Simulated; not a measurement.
C₂H₈OZn, singlet: at a first-order saddle point.

Input (in.yaml):

```yaml
crystal:
  periodic: [false, false, false]
  atoms:
    - {symbol: Zn, position_ang: [-0.274314, -0.257036, -0.245683]}
    - {symbol: C, position_ang: [0.698595, 1.225848, 1.060514]}
    - {symbol: C, position_ang: [-0.315768, -2.181744, -0.516974]}
    - {symbol: H, position_ang: [-0.153434, 1.577290, -0.023782]}
    - {symbol: O, position_ang: [-1.008185, 1.486634, -0.907086]}
    - {symbol: H, position_ang: [1.712780, 0.837406, 0.922476]}
    - {symbol: H, position_ang: [0.809722, 2.306424, 1.204776]}
    - {symbol: H, position_ang: [0.303333, 0.841316, 2.005824]}
    - {symbol: H, position_ang: [0.382009, -2.470125, -1.306858]}
    - {symbol: H, position_ang: [-1.315799, -2.503280, -0.815379]}
    - {symbol: H, position_ang: [-0.036666, -2.715383, 0.393351]}
    - {symbol: H, position_ang: [-0.802274, 1.852650, -1.771179]}
basis:
  gaussian: {orbitals: def2-TZVPP}
hamiltonian: {xc: pbe, dispersion: d4}
```

Launched with

```bash
dft run in.yaml --threads 8 --pin off --events-out ev --progress --plain --max-ram 19148MiB
```

Output of the program:

```
Functional definition: PBE
  name "PBE"
  cite "Perdew, Burke & Ernzerhof, Phys. Rev. Lett. 77, 3865 (1996) doi:10.1103/PhysRevLett.77.3865"
  parent pbe
  parameter kappa = 0.804
  parameter beta = 0.06672455060314922
  exchange = pbe_x(kappa = kappa, mu = beta*pi^2/3)
  correlation = pbe_c(beta = beta)
1482 factors; their error is unknown
mean field evaluation 1: about -52633.6519 eV, gradient 1.2e2 eV
mean field evaluation 2: about -52550.6292 eV, gradient 2.4e2 eV
mean field evaluation 4: about -52658.4043 eV, gradient 2.7e1 eV
mean field evaluation 8: about -52659.7905 eV, gradient 1.7e-1 eV
mean field evaluation 16: about -52659.7622 eV, gradient 2.8e-4 eV
mean field -52659.76223122 eV, -1935.2105679284 hartree, gradient 6.2e-5 eV, S^2 0.000000; 0 other end points of the search recorded, 0 dependent functions left out
reference -52659.76228102 eV, -1935.2105697585 hartree; 29, 29 occupied and 240, 240 virtual orbitals, 1482 factors
Total energy: -52659.93866908 eV, -1935.2170519003 hartree
```

The run took about 1.4 s on 8 CPU threads of an Arm Neoverse V1 (shared host).
